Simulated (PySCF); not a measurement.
Ga(F)(OH)2(OH2) (FGaH4O3), SMILES O.[OH][Ga]([OH])[F] (of its parts, which are bonded in the computed structure), neutral, multiplicity 1. Atoms are numbered in the order given.

```xyz
9

Ga     0.1518    -0.1189    -0.1242
F      1.2455     1.2075     0.3295
O      0.6391    -1.7983     0.2430
H      1.4081    -1.8469     0.8252
O     -1.0379     0.2260    -1.4340
H     -1.1244    -0.4682    -2.0980
O     -1.2729     0.6652     1.2098
H     -1.9513     0.8750     0.5401
H     -0.8730     1.5141     1.4664
```
Charge 0, spin multiplicity 1.

The structure is a stationary point at B3LYP-D3(BJ)/def2-SVP. The values are those of a single conformer.

Calculation: PySCF with CAM-B3LYP/def2-TZVP.

The molecule is in vacuum.

Computed frontier levels, gap, dipole moment and polarisability:
```yaml
highest_occupied_level: -10.23 eV
lowest_empty_level: 0.26 eV
orbital_gap: 10.50 eV
dipole_moment: 2.13 D
quadrupole, principal values (traceless, Buckingham form, about the centre of nuclear charge): -12.52, 2.57, 9.94 D·Å
mean_static_polarisability: 37.3 bohr³ (5.52 Å³)
polarisability_principal_values: 32.7, 38.4, 40.7 bohr³
```
